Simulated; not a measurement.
A set of 12 reactions (redistribution), with CCSD(T)/CBS values in kJ/mol:

```json
{"reaction": "`OB(O)CF` + `F[B-]1(Cl)OC(C(F)(F)F)=CC(C(F)(F)F)=[O+]1` → `OB(Cl)CF` + `O[B-]1(F)OC(C(F)(F)F)=CC(C(F)(F)F)=[O+]1`", "ΔE": "10.4"}
{"reaction": "`C[SiH2][AsH2]` + `C=C[Te][SiH3]` → `C=C[Te][SiH2]C` + `[SiH3][AsH2]`", "ΔE": "-5.2"}
{"reaction": "`COBB(F)Cl` + `CC[SiH3]` → `FB(Cl)C[SiH3]` + `CBOC`", "ΔE": "-105.3"}
{"reaction": "`[NH2][SnH2][Cl]` + `[OH][Sn][O][SiH3]` → `[NH2][SnH2][OH]` + `[SiH3][O][Sn][Cl]`", "ΔE": "17.0"}
{"reaction": "`[SiH3][N]([SiH3])[AlH][Cl]` + `NC1O[SiH2]O1` → `[NH2][AlH][N]([SiH3])[SiH3]` + `ClC1O[SiH2]O1`", "ΔE": "97.8"}
{"reaction": "`C[S][Mg][F]` + `[NH2][Cd][Cl]` → `[F][Mg][Cl]` + `C[S][Cd][NH2]`", "ΔE": "-39.8"}
{"reaction": "`O[SiH](F)C[SiH3]` + `[OH][Mo]([Cl])([Cl])([Cl])([Cl])[Cl]` → `F[SiH](Cl)C[SiH3]` + `[OH][Mo]([OH])([Cl])([Cl])([Cl])[Cl]`", "ΔE": "0.1"}
{"reaction": "`[OH][Al]([Cl])[Br]` + `CB(O[SiH3])O[SiH3]` → `[OH][Al]([Br])[O][SiH3]` + `CB(Cl)O[SiH3]`", "ΔE": "30.7"}
{"reaction": "`C[CH]([SiH3])[GeH3]` + `FB[SiH2][SiH3]` → `[SiH3][SiH2][BH][GeH3]` + `CC(F)[SiH3]`", "ΔE": "216.3"}
{"reaction": "`B[Si](Cl)(Cl)Cl` + `OBC(F)Cl` → `BC(Cl)BO` + `F[Si](Cl)(Cl)Cl`", "ΔE": "-267.5"}
{"reaction": "`O[SiH2]/C=C\\[SiH](O)O` + `[SiH3][O][GeH3]` → `O[SiH](O)[O][GeH3]` + `O[SiH2]/C=C/[SiH3]`", "ΔE": "-28.6"}
{"reaction": "`O[SiH2]/C=C\\[SiH](O)O` + `O[SiH2][O][GeH2][OH]` → `O[SiH2]O[SiH](O)O` + `O[SiH2]/C=[CH]\\[GeH2][OH]`", "ΔE": "-70.7"}
```

Computed with an electronic-structure code on PBE0-D4/def2-TZVP structures; ΔE is electronic, products minus reactants. CCSD(T)/CBS is the MP2 limit (def2-TZVPP, def2-QZVPP) plus CCSD(T) − MP2 in def2-TZVPP, frozen cores. Double bonds are as drawn, so ΔE can hold a change between cis and trans. Functionals use def2-TZVPP. Elements past krypton have def2 core potentials. For As, Br, Cd, Ge, Mg, Mo, Sn, Te outer-core shells are correlated without core-valence functions, which leaves a few kJ/mol of doubt a bond. Scalar relativity is left out up to krypton. Each species was taken in one conformer, which may not be the lowest.

Problem. Give the mean, mean absolute and largest difference (level minus CCSD(T)/CBS, kJ/mol) for: r2SCAN-D4, ωB97X-V, ωB97M-V, B2PLYP, r2SCAN, PBE0, HF/def2-TZVPP, SCS-MP2/def2-TZVPP, CCSD/def2-TZVPP, CCSD(T)/def2-TZVPP, HF/def2-QZVPP, MP2/def2-QZVPP, SCS-MP2/def2-QZVPP, HF/CBS(def2). (An estimate is asked.)

Solution. The calculation gave: 
```csv
level,mean,mean absolute,largest
r2SCAN-D4,-0.8,3.6,-11.7
ωB97X-V,0.4,4.5,-15.4
ωB97M-V,-0.6,2.7,-9.2
B2PLYP,1.1,2.7,8.3
r2SCAN,-1.0,3.4,-12.0
PBE0,0.9,4.3,14.9
HF/def2-TZVPP,1.3,5.5,13.9
SCS-MP2/def2-TZVPP,1.0,2.7,10.3
CCSD/def2-TZVPP,0.1,2.1,-6.7
CCSD(T)/def2-TZVPP,0.6,1.5,5.0
HF/def2-QZVPP,1.1,4.7,12.7
MP2/def2-QZVPP,0.2,5.5,15.9
SCS-MP2/def2-QZVPP,0.7,2.9,10.3
HF/CBS(def2),1.1,4.6,12.5
```

The largest T1 diagnostic in the set is 0.028, for `[OH][Mo]([Cl])([Cl])([Cl])([Cl])[Cl]` (customary mark 0.02).

CCSD(T)/CBS is a level of theory with its own doubt, and the functionals carry their triple-zeta basis error, so these figures describe this set and don't rank the functionals.

Wall-clock times of runs on species here (3 to 18 atoms): PBE0-D4/def2-TZVPP single point (47 runs), 0.5 to 16 s each on 2 to 11 threads, plus one NVIDIA H100 GPU for 11 of the runs; CCSD(T)/def2-QZVPP single point (3 runs), 5 to 11 s each on 2 to 4 threads, plus one NVIDIA H100 GPU for 2 of the runs; B97M-V/def2-TZVPP single point (32 runs), 2.1 to 18 s each on 2 to 11 threads, plus one NVIDIA H100 GPU for 6 of the runs; wB97M-V/def2-TZVPP single point (47 runs), 1.9 to 23 s each on 2 to 11 threads, plus one NVIDIA H100 GPU for 11 of the runs; PBE0-D4/def2-TZVP relaxation (47 runs), 2.8 s to 4.3 min each on 2 to 11 threads, plus one NVIDIA H100 GPU for 13 of the runs; PBE0-D4/def2-TZVP vibrational analysis (30 runs), 5.5 s to 3.7 min each on 2 to 4 threads, plus one NVIDIA H100 GPU for 4 of the runs. They ran on various AMD EPYC, Arm Neoverse and Intel Xeon processors (where recorded). Some hosts and some GPUs were shared, and the program was a development build.
